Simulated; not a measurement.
C4H8Si, SMILES `C#C[SiH2]CC`, relaxed with RKS PBE0-D4/def2-TZVP from a PBE-D4/def2-SVP geometry. The force threshold is 0.005 eV/Å; the program also tests the step.

Charge 0, multiplicity 1.

Start:

```xyz
13

C    -2.191    1.709    1.004
C    -1.047    1.261    1.006
Si    0.664    0.573    0.964
C     0.987   -0.259   -0.707
C     0.035   -1.419   -1.028
H    -3.198    2.107    1.009
H     1.637    1.697    1.197
H     0.798   -0.422    2.086
H     2.046   -0.600   -0.706
H     0.923    0.532   -1.487
H     0.113   -2.233   -0.278
H    -1.022   -1.084   -1.040
H     0.255   -1.864   -2.021
```

(1) By how much does the energy fall, and how many steps does the optimiser take? (An estimate is asked.)

(2) Which bonds change most? (An estimate is asked.)

(3) Give the relaxed structure. (An estimate is asked.)

Results:

(1) The program gave: 6.73 kJ/mol, in 5 steps, 1 of them rejected.

(2) The program gave: Si3–C4 from 1.895 to 1.872 Å; C1–C2 from 1.229 to 1.207 Å; Si3–H8 from 1.505 to 1.487 Å; Si3–H7 from 1.504 to 1.486 Å.

(3) The program gave:
```xyz
13

C    -2.163    1.677    0.990
C    -1.037    1.242    0.991
Si    0.663    0.567    0.950
C     0.984   -0.251   -0.702
C     0.028   -1.397   -1.014
H    -3.156    2.064    0.995
H     1.614    1.684    1.191
H     0.789   -0.418    2.057
H     2.022   -0.602   -0.702
H     0.924    0.522   -1.476
H     0.098   -2.190   -0.265
H    -1.010   -1.054   -1.029
H     0.243   -1.844   -1.987
```

Wall-clock time of a run on this molecule (13 atoms): PBE0-D4/def2-TZVP relaxation, 23 s. It ran on 4 threads of Arm Neoverse V2. The host was shared, so the time is rough. The program was a development build.
